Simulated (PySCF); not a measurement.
Atom-mapped SMILES (the numbers label the heavy atoms): `[F:1][C:2]([F:3])([F:4])[S:5][CH:6]1[CH2:7][GeH2:8][CH2:9]1`; H(Xn) means a hydrogen on atom n. Ha(C7), Ha(Ge8), Ha(C9) are cis to S5 on the ring; Hb(C7), Hb(Ge8), Hb(C9) are trans to S5 on the ring.

Geometry: PBE0-D3(BJ)/def2-SVP; GIAO shifts from PySCF, gas phase, non-relativistic, averaged over equivalent atoms.

At KT3/pcSseg-1 (219 basis functions, 2.2 min wall time on 1 thread of an Intel Xeon, shared host):
```tsv
atoms	δ (ppm)
F1/F3/F4	-68.5
C2	135.7
C6	46.9
C7/C9	28.3
S5	167.9
Ge8	-138.9
Ha(Ge8)	4.70
Hb(Ge8)	4.53
H(C6)	4.21
Hb(C7)/Hb(C9)	2.03
Ha(C7)/Ha(C9)	1.79
```

Scale: CFCl3 for 19F (σref 149.45); 13C (σref 182.31) and 1H (σref 31.32) against TMS; 33S (σref 516.28) vs CS2; 73Ge (σref 1320.18) vs GeMe4 (reference shieldings calculated alike).

Q: Estimate the result of repeating the calculation with PBE0/pcSseg-1.

A: 
```json
{"atoms": "F1/F3/F4", "δ at PBE0/pcSseg-1": "-53.3", "change": "+15.2"}
{"atoms": "C2", "δ at PBE0/pcSseg-1": "138.4", "change": "+2.7"}
{"atoms": "C6", "δ at PBE0/pcSseg-1": "43.6", "change": "-3.3"}
{"atoms": "C7/C9", "δ at PBE0/pcSseg-1": "25.9", "change": "-2.4"}
{"atoms": "S5", "δ at PBE0/pcSseg-1": "154.2", "change": "-13.7"}
{"atoms": "Ge8", "δ at PBE0/pcSseg-1": "-138.2", "change": "+0.7"}
{"atoms": "Ha(Ge8)", "δ at PBE0/pcSseg-1": "4.82", "change": "+0.12"}
{"atoms": "Hb(Ge8)", "δ at PBE0/pcSseg-1": "4.68", "change": "+0.15"}
{"atoms": "H(C6)", "δ at PBE0/pcSseg-1": "4.03", "change": "-0.18"}
{"atoms": "Hb(C7)/Hb(C9)", "δ at PBE0/pcSseg-1": "1.94", "change": "-0.09"}
{"atoms": "Ha(C7)/Ha(C9)", "δ at PBE0/pcSseg-1": "1.73", "change": "-0.06"}
```

References, each an isolated molecule treated in the same way: CFCl3 for 19F (σ = 177.25 ppm); TMS for 13C (σ = 184.41 ppm), 1H (σ = 31.27 ppm); CS2 for 33S (σ = 495.66 ppm); 73Ge (σ = 1330.28 ppm) vs GeMe4.

The largest change is at F1/F3/F4 (fluorine of an SCF3 group). Cost: 219 basis functions, 100 s wall time on 1 thread of an Intel Xeon, shared host. The order of the carbon signals is the same at both levels.

Relativistic effects, spin–orbit coupling among them, are left out; they matter for Ge and for the light atoms bonded to it. Unscaled 19F shifts against computed CFCl3 carry errors that often reach 10 to 50 ppm.
